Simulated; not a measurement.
In(F)2(Cl)(SH2) (ClF2H2InS), SMILES S.[F][In]([Cl])[F] (of its parts, which are bonded in the computed structure), neutral, multiplicity 1. Atoms are numbered in the order given.

```xyz
7

In     0.3241    -0.2146     0.0000
F      1.1673     0.4881     1.6283
F      1.1673     0.4881    -1.6283
Cl    -0.8713    -2.2028     0.0000
S     -1.1703     2.0504     0.0000
H     -0.3031     2.3908    -0.9868
H     -0.3031     2.3908     0.9868
```
Charge 0, spin multiplicity 1.

Coordinates come from a PBE0-D3(BJ)/def2-SVP optimisation. The def2 effective core potentials stand for the cores of In; spin–orbit coupling is left out.

Two levels are set side by side: PBE-D3(BJ)/def2-SVP and PBE0-D3(BJ)/def2-SVP. Each level has its own optimised geometry; the coordinates shown are those of the second. Differences are taken from unrounded values.

| quantity | PBE0-D3(BJ) |
|---|---|
| mean bond length (Å) | 1.946 |
| bond In1–F2 (Å) | 1.964 |
| bond In1–F3 (Å) | 1.964 |
| bond In1–Cl4 (Å) | 2.320 |
| bond In1–S5 (Å) | 2.714 |
| bond S5–H6 (Å) | 1.357 |
| bond S5–H7 (Å) | 1.357 |

### Question
What does PBE-D3(BJ) give, and how far is it from PBE0-D3(BJ)? (An estimate is asked for; the answer gives what the named calculation found.)

### Answer

| quantity | PBE-D3(BJ) | PBE-D3(BJ) minus PBE0-D3(BJ) |
|---|---|---|
| mean bond length (Å) | 1.968 | 0.023 |
| bond In1–F2 (Å) | 1.991 | 0.027 |
| bond In1–F3 (Å) | 1.992 | 0.028 |
| bond In1–Cl4 (Å) | 2.339 | 0.019 |
| bond In1–S5 (Å) | 2.742 | 0.029 |
| bond S5–H6 (Å) | 1.373 | 0.016 |
| bond S5–H7 (Å) | 1.373 | 0.016 |

GGA bonds tend to be longer and softer than those of functionals with exact exchange. Differences between two approximate levels are no errors against the true value.
